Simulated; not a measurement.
Successive ionisation energies (eV) of one element, from differences of total energies of ions in their ground configurations, starting at charge 24: 710.50, 744.24, 778.23, 812.43, 846.80, 891.07, 926.85, 962.86, 999.06, 1035.4. All-electron calculation, scalar-relativistic Kohn-Sham, PBE, spin-polarised, spherical densities, finite nucleus; open shells are filled with parallel spins first (spin-orbit coupling, left out, can overturn this in heavy ions); Fermi nuclear charge, rms radius 5.9 fm (estimated from 0.836 A^(1/3) + 0.57 fm). Program: a radial shooting solver on a logarithmic mesh with Libxc functionals. Which element is it?

Answer. Nobelium (Z = 102). The first species listed is No24+ in [Xe] 4f14 5d10, the last No33+ in [Xe] 4f14 5d1.

Timing: 11 timed runs behind this took 0.26 to 3.7 s of wall time each (median 0.29 s), on one thread (processor not recorded).
